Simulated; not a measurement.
# Molecular dynamics of ClH$_{5}$O$_{2}$W

Input file:

```yaml
crystal:
  periodic: [false, false, false]
  atoms:
    - { symbol: W, position_ang: [0.200268, 0.206118, -0.150407] }
    - { symbol: H, position_ang: [-0.870863, 0.215629, 1.121347] }
    - { symbol: O, position_ang: [2.014579, -0.304509, -0.161681] }
    - { symbol: H, position_ang: [2.477178, -1.050368, 0.185446] }
    - { symbol: Cl, position_ang: [0.243819, 2.442814, 0.512402] }
    - { symbol: H, position_ang: [-1.125487, -0.76858, -0.248308] }
    - { symbol: H, position_ang: [0.167936, -1.174096, 0.767386] }
    - { symbol: O, position_ang: [-0.321641, 0.217783, -1.982892] }
    - { symbol: H, position_ang: [0.23911, 0.725709, -2.560093] }
basis:
  gaussian: { orbitals: def2-SVP }
hamiltonian:
  xc: hf
md:
  timestep: 1.0
  n_steps: 300
  ensemble: nvt_nose_hoover
  temperature: 500.0
  initial_velocities: maxwell_boltzmann
  seed: 157287
  nose_hoover: { tau: 20.0, chain_length: 3 }
  masses: [{ species: H, mass: 2.014 }]
```

Launched with:

```bash
$ dft run input.yaml --threads 1 --pin off --max-ram 2048MiB --backend cpu --events-out ev --progress --plain --runs-dir out
```

It starts from a relaxed structure.

Output, in part (step lines, the closing report, with atoms numbered from 0):

```
md step     0: t =     0.00 fs  T =   500.0 K  F+E_penalty+E_count = -18456.53097981 eV  E_kin = 0.452410 eV  conserved = -18456.07856981 eV  (44 SCF iters)
md step     1: t =     1.00 fs  T =   466.0 K  F+E_penalty+E_count = -18456.49865882 eV  E_kin = 0.421629 eV  conserved = -18456.07704804 eV  (42 SCF iters)
md step     2: t =     2.00 fs  T =   388.7 K  F+E_penalty+E_count = -18456.42558198 eV  E_kin = 0.351720 eV  conserved = -18456.07404228 eV  (42 SCF iters)
md step     3: t =     3.00 fs  T =   317.1 K  F+E_penalty+E_count = -18456.35819180 eV  E_kin = 0.286876 eV  conserved = -18456.07197875 eV  (42 SCF iters)
md step     4: t =     4.00 fs  T =   285.4 K  F+E_penalty+E_count = -18456.32871730 eV  E_kin = 0.258194 eV  conserved = -18456.07209160 eV  (43 SCF iters)
md step     5: t =     5.00 fs  T =   291.7 K  F+E_penalty+E_count = -18456.33511179 eV  E_kin = 0.263917 eV  conserved = -18456.07419775 eV  (45 SCF iters)
md step     6: t =     6.00 fs  T =   302.6 K  F+E_penalty+E_count = -18456.34508047 eV  E_kin = 0.273805 eV  conserved = -18456.07633724 eV  (46 SCF iters)
md step     7: t =     7.00 fs  T =   286.7 K  F+E_penalty+E_count = -18456.32744949 eV  E_kin = 0.259432 eV  conserved = -18456.07568515 eV  (46 SCF iters)
[... lines left out ...]
md step   297: t =   297.00 fs  T =   454.7 K  F+E_penalty+E_count = -18456.31668700 eV  E_kin = 0.411389 eV  conserved = -18456.07122141 eV  (43 SCF iters)
md step   298: t =   298.00 fs  T =   436.3 K  F+E_penalty+E_count = -18456.29924856 eV  E_kin = 0.394732 eV  conserved = -18456.06882035 eV  (43 SCF iters)
md step   299: t =   299.00 fs  T =   452.1 K  F+E_penalty+E_count = -18456.31597914 eV  E_kin = 0.409028 eV  conserved = -18456.06993693 eV  (43 SCF iters)
md step   300: t =   300.00 fs  T =   481.4 K  F+E_penalty+E_count = -18456.34811471 eV  E_kin = 0.435581 eV  conserved = -18456.07437809 eV  (45 SCF iters)
Total energy: -18456.34811471 eV, -678.2582830537 hartree
Atom 0 at     0.210651     0.196303    -0.138065 Å, force    -0.385254     2.207224    -0.520364 eV/Å
Atom 1 at    -1.056059     0.110613     1.013118 Å, force     0.658060     0.423109    -0.175085 eV/Å
Atom 2 at     1.981700    -0.344017    -0.198862 Å, force    -0.255232     1.161568    -0.529169 eV/Å
Atom 3 at     2.630112    -0.985944    -0.079379 Å, force     0.862000    -1.132297     0.545567 eV/Å
Atom 4 at     0.180292     2.458730     0.478835 Å, force    -0.046079    -0.243185     0.333103 eV/Å
Atom 5 at    -1.047090    -0.844229    -0.258077 Å, force    -0.214693    -0.389669    -0.551649 eV/Å
Atom 6 at     0.208303    -1.067365     0.820630 Å, force    -0.238004    -1.361143     0.822884 eV/Å
Atom 7 at    -0.163754     0.446377    -1.974039 Å, force    -0.966658    -1.642358    -0.515317 eV/Å
Atom 8 at    -0.670009    -0.151044    -2.541192 Å, force     0.585860     0.976752     0.590030 eV/Å
Dipole moment:     0.148567    -0.802487    -0.190136 e Å
```

The steps, from the saved trajectory:

| time (fs) | T (K) | potential energy less start (eV) | conserved less start (meV/atom) |
| --- | --- | --- | --- |
| 0.0 | 500 | 0.000 | 0.00 |
| 10.0 | 264 | 0.235 | 0.33 |
| 20.0 | 300 | 0.273 | 0.76 |
| 30.0 | 317 | 0.389 | 1.07 |
| 40.0 | 468 | 0.323 | 0.62 |
| 50.0 | 582 | 0.300 | 0.47 |
| 60.0 | 501 | 0.443 | 1.08 |
| 70.0 | 491 | 0.510 | 1.26 |
| 80.0 | 196 | 0.812 | 1.64 |
| 90.0 | 604 | 0.547 | 1.49 |
| 100.0 | 388 | 0.819 | 1.22 |
| 110.0 | 716 | 0.614 | 0.97 |
| 120.0 | 827 | 0.545 | 1.62 |
| 130.0 | 736 | 0.360 | 1.72 |
| 140.0 | 483 | 0.271 | 0.87 |
| 150.0 | 577 | 0.112 | 0.28 |
| 160.0 | 607 | 0.026 | 0.26 |
| 170.0 | 378 | 0.198 | 0.51 |
| 180.0 | 488 | 0.119 | 0.80 |
| 190.0 | 390 | 0.262 | 1.04 |
| 200.0 | 491 | 0.294 | 1.10 |
| 210.0 | 291 | 0.595 | 1.29 |
| 220.0 | 761 | 0.325 | 1.07 |
| 230.0 | 667 | 0.433 | 1.04 |
| 240.0 | 573 | 0.453 | 0.87 |
| 250.0 | 365 | 0.577 | 1.69 |
| 260.0 | 459 | 0.434 | 1.98 |
| 270.0 | 408 | 0.379 | 1.38 |
| 280.0 | 445 | 0.281 | 0.62 |
| 290.0 | 612 | 0.087 | 0.12 |
| 300.0 | 481 | 0.183 | 0.47 |

The run went to its last step. The conserved energy stayed within 2.3 meV per atom of its start (net change 0.47 meV per atom), so the integration is sound. A run of 0.3 ps of so small a system gives no equilibrium averages.

The same pairs are bonded in the first frame and the last. Pairs count as bonded within 1.25 times the sum of covalent radii (0.12 Å more for H–H).

Last frame:

```xyz
9
Properties=species:S:1:pos:R:3
W 0.211 0.196 -0.138
H -1.056 0.111 1.013
O 1.982 -0.344 -0.199
H 2.630 -0.986 -0.079
Cl 0.180 2.459 0.479
H -1.047 -0.844 -0.258
H 0.208 -1.067 0.821
O -0.164 0.446 -1.974
H -0.670 -0.151 -2.541
```

Run time: 13 min on 1 thread of Arm Neoverse V1, on a shared host, peak memory 0.2 GiB.
